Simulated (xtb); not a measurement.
xtb input (GFN-FF):

```bash
xtb mol.xyz --gfnff --opt tight --chrg 0 --uhf 0
```
mol.xyz:
```
18

C     -2.03547556     0.94955622     0.71038592
C     -0.90105500    -0.06931218     0.59700011
C     -1.40801579    -1.36764907    -0.03507420
C      0.27823015     0.53577642    -0.17267887
C      1.51620223    -0.33898805    -0.21774298
O      2.56000232     0.41141247    -0.83792778
H     -2.41792305     1.21308519    -0.27958611
H     -1.69666404     1.86910913     1.19169335
H     -2.86817573     0.55016869     1.29295441
H     -0.55537761    -0.30021669     1.61213747
H     -2.27217484    -1.75345977     0.50955945
H     -1.71679935    -1.19598663    -1.07023674
H     -0.64668718    -2.14879443    -0.03953189
H     -0.03040691     0.76416450    -1.19804411
H      0.56082980     1.48654128     0.28768705
H      1.80252784    -0.62818616     0.80260964
H      1.32152264    -1.25712694    -0.78288409
H      3.33999389    -0.14689819    -0.91427607
```

End of the output:

```
         :::::::::::::::::::::::::::::::::::::::::::::::::::::
         ::                     SUMMARY                     ::
         :::::::::::::::::::::::::::::::::::::::::::::::::::::
         :: total energy              -2.556948087517 Eh    ::
         :: gradient norm              0.000143634139 Eh/a0 ::
         ::.................................................::
         :: bond energy               -2.634423804257 Eh    ::
         :: angle energy               0.002677552064 Eh    ::
         :: torsion energy            -0.000171738920 Eh    ::
         :: repulsion energy           0.148837605511 Eh    ::
         :: electrostat energy        -0.064986528693 Eh    ::
         :: dispersion energy         -0.008975428413 Eh    ::
         :: HB energy                  0.000000000000 Eh    ::
         :: XB energy                  0.000000000000 Eh    ::
         :: bonded atm energy          0.000094255192 Eh    ::
         :: external energy            0.000000000000 Eh    ::
         :: add. restraining           0.000000000000 Eh    ::
         :: total charge               0.000000000000 e     ::
         :::::::::::::::::::::::::::::::::::::::::::::::::::::

           -------------------------------------------------
          |                Property Printout                |
           -------------------------------------------------

molecular dipole:
                 x           y           z       tot (Debye)
 q only:       -0.575      -0.410       0.345       1.997
           -------------------------------------------------
          |                Geometry Summary                 |
           -------------------------------------------------

      molecular mass/u    :       88.1483734
   center of mass at/Å    :        0.0589283       0.0101904      -0.0248560
  moments of inertia/u·Å² :        0.7274381E+02   0.2969509E+03   0.3445192E+03
rotational constants/cm⁻¹ :        0.2317398E+00   0.5676910E-01   0.4893090E-01

 * 16 selected distances

     #   Z          #   Z                                           value/Å
     1   6 C        2   6 C                                       1.5300920 (max)
     2   6 C        3   6 C                                       1.5296174
     4   6 C        5   6 C                                       1.5234709
     5   6 C        6   8 O                                       1.4166720
     1   6 C        7   1 H                                       1.0903277
     1   6 C        8   1 H                                       1.0910295
     1   6 C        9   1 H                                       1.0910230
     2   6 C       10   1 H                                       1.1046649
     3   6 C       11   1 H                                       1.0910605
     3   6 C       12   1 H                                       1.0902720
     3   6 C       13   1 H                                       1.0904434
     4   6 C       14   1 H                                       1.0944970
     4   6 C       15   1 H                                       1.0954662
     5   6 C       16   1 H                                       1.0973770
     5   6 C       17   1 H                                       1.0967401
     6   8 O       18   1 H                                       0.9856283 (min)

 * 4 distinct bonds (by element types)

   Z      Z             #   av. dist./Å        max./Å        min./Å
   1 H    6 C          11     1.0939001     1.1046649     1.0902720
   6 C    6 C           3     1.5277267     1.5300920     1.5234709
   1 H    8 O           1     0.9856283     0.9856283     0.9856283
   6 C    8 O           1     1.4166720     1.4166720     1.4166720

optimized geometry written to: xtbopt.xyz

           -------------------------------------------------
          | TOTAL ENERGY               -2.556948087517 Eh   |
          | GRADIENT NORM               0.000143634139 Eh/α |
           -------------------------------------------------
########################################################################
[WARNING] Runtime exception occurred
-1- gfnff_setup: Could not read topology file.
########################################################################

------------------------------------------------------------------------
------------------------------------------------------------------------
 total:
 SCF:
 ANC optimizer:
Note: The following floating-point exceptions are signalling: IEEE_UNDERFLOW_FLAG IEEE_DENORMAL
normal termination of xtb
```
